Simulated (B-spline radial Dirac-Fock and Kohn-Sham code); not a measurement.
**Elastic scattering of 639 eV electrons by the free oganesson atom**

Method: relativistic (Dirac) partial waves in the static field of the Dirac-Fock atom with Furness-McCarthy exchange, without polarisation or absorption potentials. Computed with a radial atomic solver.

| θ (°) | dσ/dΩ (Å²/sr) | Sherman function |
| --- | --- | --- |
| 0 | 60.0 | 0.000 |
| 0.5 | 59.6 | 0.000 |
| 1 | 58.6 | 0.000 |
| 2 | 54.7 | 0.000 |
| 4 | 42.0 | 0.000 |
| 8 | 17.2 | -0.003 |
| 12 | 5.60 | -0.013 |
| 16 | 1.81 | -0.037 |
| 24 | 0.542 | 0.013 |
| 32 | 0.570 | 0.117 |
| 45 | 0.113 | 0.230 |
| 60 | 0.139 | -0.154 |
| 75 | 0.164 | 0.064 |
| 90 | 0.0111 | -0.910 |
| 105 | 0.112 | -0.277 |
| 120 | 0.00790 | -0.742 |
| 135 | 0.0714 | 0.193 |
| 150 | 0.0226 | 0.250 |
| 165 | 0.115 | -0.060 |
| 180 | 0.373 | 0.000 |

The total elastic cross section is 4.78 Å², the first transport cross section 0.996 Å² and the second, weighted with (3/2) sin²θ, 1.35 Å². The mean deflection is ⟨1 − cos θ⟩ = 0.209, and 7.9 % of the collisions scatter beyond 90°.

On this grid of angles the cross section has minima near 24°, 45°, 90°, 120°, 150°, from interference among the few low partial waves with large phase shifts.
